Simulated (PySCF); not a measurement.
CH6BClSi, SMILES ClB(C)[SiH3]. Atoms are numbered in the order given.

```xyz
10

B     -0.0129    -0.2237     0.3632
Cl     1.6347    -0.2763    -0.2878
C     -0.3494    -0.9844     1.6829
H     -1.0862    -1.7769     1.4471
H     -0.8731    -0.3152     2.3893
H      0.5143    -1.4449     2.1846
Si    -1.3627     0.8467    -0.7156
H     -2.7373     0.7957    -0.1288
H     -1.4327     0.3297    -2.1168
H     -0.9376     2.2794    -0.7774
```
Charge 0, spin multiplicity 1.

Coordinates come from a B3LYP-D3(BJ)/def2-SVP optimisation. This is a generated structure with no PubChem entry under its InChIKey; it may be hypothetical.

Two levels are set side by side: PBE/pcSseg-1 (PySCF) and KT2/pcSseg-1 (PySCF). GIAO shifts against BF3 (¹¹B), HCl (³⁵Cl), TMS (²⁹Si), TMS (¹H), TMS (¹³C) at the same level; non-relativistic, no solvent, atoms listed together averaged. Without spin–orbit terms, shifts of atoms bonded to Cl or Br come out too high at both levels. Differences are taken from unrounded values.

```csv
quantity,KT2
δ(¹¹B) of B1 (ppm),79.4
δ(³⁵Cl) of Cl2 (ppm),421.7
δ(¹³C) of C3 (ppm),28.1
δ(²⁹Si) of Si7 (ppm),-106.6
```

What does PBE give, and how far is it from KT2? (Estimate from the structure and the level; the computed values follow.)


```json
[
 {"quantity": "δ(¹¹B) of B1 (ppm)", "PBE": "85.8", "PBE minus KT2": "6.4"},
 {"quantity": "δ(³⁵Cl) of Cl2 (ppm)", "PBE": "448.9", "PBE minus KT2": "27.2"},
 {"quantity": "δ(¹³C) of C3 (ppm)", "PBE": "29.0", "PBE minus KT2": "0.9"},
 {"quantity": "δ(²⁹Si) of Si7 (ppm)", "PBE": "-109.0", "PBE minus KT2": "-2.4"}
]
```

Rough cost on one machine, each run with all the roots and properties that it gave: KT2 against PBE within a factor of 2.
